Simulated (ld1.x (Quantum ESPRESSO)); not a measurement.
Ag: ultrasoft pseudisation with Wu–Cohen, scalar-relativistic reference atom.

ld1.x (Quantum ESPRESSO) 7.5 was run on this input:

```
&input
   title='Ag', zed=47., rel=1, dft='WC', iswitch=3,
   config='[Kr] 4d10 4f-2 5s1 5p0',
   nld=4, rlderiv=4.45, eminld=-3.0, emaxld=5.0, deld=0.02
 /
 &inputp
   pseudotype=3, tm=.true., lloc=-1, rcloc=1.15,
   nlcc=.true., new_core_ps=.true., rcore=0.80,
   which_augfun='PSQ', rmatch_augfun_nc=.true.,
   file_pseudopw='Ag.UPF', file_wfcaegen='ae.wfc', file_wfcncgen='nc.wfc', file_beta='beta', file_chi='chi', file_wfcusgen='us.wfc'
 /
8
5S  1  0   1.00   0.00  1.70  2.35  0.0
5S  1  0   0.00   1.65  1.70  2.35  0.0
5P  2  1   0.00   0.00  3.25  4.10  0.0
5P  2  1   0.00   5.20  3.25  4.10  0.0
4D  3  2  10.00   0.00  1.00  1.20  0.0
4D  3  2   0.00   1.80  1.00  1.20  0.0
4F  4  3  -2.00   0.10  3.10  3.50  0.0
4F  4  3  -2.00   2.00  3.10  3.50  0.0
 &test
   configts(1)='4d10 5s1 5p0'
 /
```

Command:

```bash
ld1.x < Ag.in > Ag.out
```

Resulting log (shortened: banner, matrices, multipoles, cross overlaps and the repeated all-electron block are left out):

```
Program LD1 v.7.5
     --------------------------- All-electron run ----------------------------

     Ag
     scalar relativistic calculation

     atomic number is 47.00
     dft =WC   lsd =0 sic =0 latt =0  beta=0.20 tr2=1.0E-14
     Exchange-correlation= WC
                           (   1   4  11   4   0   0   0)
     mesh =1237 r(mesh) =  99.46963 a.u. xmin = -7.00 dx = 0.01250
     1 Ry =  13.60569312 eV, c = 137.03599908

     n l     nl                  e(Ry)          e(Ha)          e(eV)
     1 0     1S 1( 2.00)     -1861.4867      -930.7434    -25326.8168
     2 0     2S 1( 2.00)      -274.0745      -137.0373     -3728.9737
     2 1     2P 1( 6.00)      -245.8909      -122.9455     -3345.5163
     3 0     3S 1( 2.00)       -50.2311       -25.1156      -683.4291
     3 1     3P 1( 6.00)       -40.9727       -20.4863      -557.4618
     4 0     4S 1( 2.00)        -6.9835        -3.4918       -95.0155
     4 1     4P 1( 6.00)        -4.3028        -2.1514       -58.5419
     3 2     3D 1(10.00)       -26.3534       -13.1767      -358.5565
     4 2     4D 1(10.00)        -0.5475        -0.2737        -7.4487
     5 0     5S 1( 1.00)        -0.3237        -0.1619        -4.4048
     5 1     5P 1( 0.00)        -0.0472        -0.0236        -0.6423

     final scf error:  5.9E-16 reached in  26 iterations

     Etot =  -10630.670150 Ry,   -5315.335075 Ha, -144637.635751 eV

     Ekin =   11044.043595 Ry,    5522.021797 Ha,  150261.867988 eV
     Encl =  -25698.532544 Ry,  -12849.266272 Ha, -349646.347499 eV
     Eh   =    4320.568133 Ry,    2160.284067 Ha,   58784.324137 eV
     Exc  =    -296.749334 Ry,    -148.374667 Ha,   -4037.480377 eV

     normalization and overlap integrals

     s(1S/1S) =  1.000000  <r> =   0.0311  <r2> =    0.0013  r(max) =   0.0202
     s(2S/2S) =  1.000000  <r> =   0.1350  <r2> =    0.0215  r(max) =   0.1136
     s(2P/2P) =  1.000000  <r> =   0.1177  <r2> =    0.0169  r(max) =   0.0907
     s(3S/3S) =  1.000000  <r> =   0.3687  <r2> =    0.1555  r(max) =   0.3328
     s(3P/3P) =  1.000000  <r> =   0.3677  <r2> =    0.1570  r(max) =   0.3246
     s(4S/4S) =  1.000000  <r> =   0.9116  <r2> =    0.9424  r(max) =   0.8186
     s(4P/4P) =  1.000000  <r> =   1.0007  <r2> =    1.1497  r(max) =   0.8714
     s(3D/3D) =  1.000000  <r> =   0.3459  <r2> =    0.1426  r(max) =   0.2725
     s(4D/4D) =  1.000000  <r> =   1.4186  <r2> =    2.5080  r(max) =   1.0381
     s(5S/5S) =  1.000000  <r> =   3.1228  <r2> =   11.3940  r(max) =   2.4902
     s(5P/5P) =  1.000000  <r> =   5.4409  <r2> =   36.6666  r(max) =   3.7149

     ------------------------ End of All-electron run ------------------------

     --------------------- Generating US pseudopotential ---------------------

      Generating local potential from pseudized AE potential:
      Matching radius rcloc =   1.1500

      Local pseudo, rcloc= 1.162 Estimated cut-off energy=    18.79 Ry

      Computing core charge for nlcc:

       r > 0.81 : true rho core
      Core charge pseudized with two Bessel functions
      Integrated core pseudo-charge :  11.65
      Wfc-us  5S rcutus= 2.339  Estimated cut-off energy=     7.96 Ry
      Wfc-us  5S rcutus= 2.339  Estimated cut-off energy=    11.50 Ry
      Wfc-us  5P rcutus= 4.055  Estimated cut-off energy=     4.59 Ry
      Wfc-us  5P rcutus= 4.055  Estimated cut-off energy=     9.55 Ry
      Wfc-us  4D rcutus= 1.191  Estimated cut-off energy=    79.38 Ry
      Wfc-us  4D rcutus= 1.191  Estimated cut-off energy=    85.85 Ry
      Wfc-us  4F rcutus= 3.490  Estimated cut-off energy=    11.35 Ry
      Wfc-us  4F rcutus= 3.490  Estimated cut-off energy=    14.60 Ry

      Problem with multipole  7  3:  7  3 l3=  6     -0.0000172
      Problem with multipole  8  3:  8  3 l3=  6     -0.0000299

     Q pseudized with Bessel functions
     Expected ecutrho=     428.0362 due to l1=  2   l2=  3

     ------------------- End of pseudopotential generation -------------------

     Computing logarithmic derivative in   4.45320
     Computing logarithmic derivative in   4.45320
     Computing the partial wave expansion
     R is outside the sphere for l=    0 j= 0.00
     R is outside the sphere for l=    0 j= 0.00
     R is outside the sphere for l=    1 j= 0.00
     R is outside the sphere for l=    1 j= 0.00
     R is outside the sphere for l=    2 j= 0.00
     R is outside the sphere for l=    2 j= 0.00
     R is outside the sphere for l=    3 j= 0.00
     R is outside the sphere for l=    3 j= 0.00

     ---------------------- Testing the pseudopotential ----------------------

     Ag
     scalar relativistic calculation

     atomic number is 47.00   valence charge is 11.00
     dft =WC   lsd =0 sic =0 latt =0  beta=0.20 tr2=1.0E-14
     mesh =1237 r(mesh) =  99.46963 xmin = -7.00 dx = 0.01250

     n l     nl             e AE (Ry)        e PS (Ry)    De AE-PS (Ry)
     3 2     4D   1(10.00)       -0.54747       -0.54747        0.00000
     1 0     5S   1( 1.00)       -0.32375       -0.32375        0.00000
     2 1     5P   1( 0.00)       -0.04721       -0.04721        0.00000

     eps = 7.3E-16  iter =  4

     Etot =  -10630.670150 Ry,   -5315.335075 Ha, -144637.635751 eV
     Etotps =   -97.516163 Ry,     -48.758082 Ha,   -1326.774995 eV

     Ekin =      69.117905 Ry,      34.558953 Ha,     940.397005 eV
     Encl =    -206.542234 Ry,    -103.271117 Ha,   -2810.150258 eV
     Ehrt =      72.086641 Ry,      36.043320 Ha,     980.788714 eV
     Ecxc =     -38.427112 Ry,     -19.213556 Ha,    -522.827489 eV
     (Ecc =     -21.477859 Ry,     -10.738930 Ha,    -292.221164 eV)
     Epseu=       6.248637 Ry,       3.124318 Ha,      85.017033 eV

     ---------------------- End of pseudopotential test ----------------------
```

Note: ghost state, extra bound levels that the all-electron valence spectrum of the same l lacks: s at -432.0 eV (p not tested). A true bound ghost makes a file unfit for plane-wave use. Its overlap operator is not positive definite in a basis up to 400 Ry (lowest eigenvalue p -0.12), so the file is unfit for use: the generalised eigenproblem breaks down once the basis is large enough, and its test numbers describe a broken file.

Generation and configuration tests took about 1.9 s on one core of a shared server CPU.
